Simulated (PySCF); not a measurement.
**Radial density of No(60+) (nobelium, charge +60)**

UHF, [Kr] 4d6, high-spin 5D determinant. Computed with PySCF 2.14 in an even-tempered Gaussian basis (18 s from 9.5 bohr⁻², ratio 2.5; 14 p from 12 bohr⁻², ratio 2.5; 8 d from 12 bohr⁻², ratio 2.5; 4 f from 54 bohr⁻², ratio 2.7; 3 g from 81 bohr⁻², ratio 2.7), with the spin-free X2C one-electron Hamiltonian (Gaussian nucleus).

```csv
r (bohr),4πr²ρ (e/bohr),4πr²(ρα − ρβ)
0.0110,139.9,0.0134
0.0186,143.0,0.1559
0.0312,202.9,1.2493
0.0525,170.2,5.6238
0.0884,183.6,7.5350
0.149,115.7,0.2655
0.250,80.21,19.7143
0.421,13.99,4.1344
0.707,0.05351,0.0213
```

Densities and radii are taken from the X2C orbitals without a picture-change correction, which distorts them close to the nucleus.

Spin-orbit coupling is strong in this species (close to jj coupling), so the high-spin LS determinant is a model state, not a physical level.
